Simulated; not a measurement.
Frontier orbitals of `CC(C)[O][Ga]([Br])[O][SiH3]`.

Total charge 0; spin multiplicity 1. Correlated methods include outer-core shells of Br, Ga, which these sets cover unevenly. Scalar relativity is left out up to krypton. All single points use the PBE0-D4/def2-TZVP geometry. It is one conformer, not always the lowest. Basis def2-TZVPP.

```csv
functional,HOMO (eV),LUMO (eV),gap (eV)
LDA (SPW92),-6.95,-2.61,4.34
PBE,-6.78,-2.29,4.49
r2SCAN,-7.09,-2.01,5.08
PBE0,-8.26,-1.36,6.90
ωB97M-V,-10.63,0.47,11.10
```

A quarter of exact exchange (PBE0) shifts PBE's HOMO by −1.48 eV and its LUMO by +0.94 eV; full exchange at long range (ωB97M-V) shifts them by −3.86 and +2.76 eV. The gap opens from 4.48 to 11.11 eV, since occupied levels lose self-interaction and empty ones feel all the electrons. A positive LUMO is unbound and depends on the basis.

Wall times of runs on this molecule (18 atoms): PBE0-D4/def2-TZVPP single point, 6 s; PBE0-D4/def2-TZVP relaxation, 70 s. They ran on one NVIDIA H100 GPU, with 4 threads (processor not recorded). Some GPUs were shared with other jobs. The program was a development build.
